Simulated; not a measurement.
The numbers below are computed, except where a source is named.
Level of theory: non-relativistic Kohn-Sham, LB94 model potential, spin-polarised, spherical densities, point nucleus; open shells are filled with parallel spins first (spin-orbit coupling, left out, can overturn this in heavy ions) (a radial shooting solver on a logarithmic mesh with Libxc functionals). Response by self-consistent Sternheimer equations with the Hartree and adiabatic LDA kernel. For heavy and open-shell atoms this level of theory can miss by tens of per cent. Rank Cm, Cm5+, Cm2+, Cm4+, Cm3+, Cm6+, Cm+ (NIST ground configurations) by static dipole polarisability, largest first.

Answer. Cm 164.5, Cm+ 96.87, Cm2+ 10.20, Cm3+ 8.002, Cm4+ 6.572, Cm5+ 5.557, Cm6+ 4.797 bohr^3.

Time and hardware: 7 timed runs behind this took 4.2 to 9.6 s of wall time each (median 4.6 s), on one thread (processor not recorded).
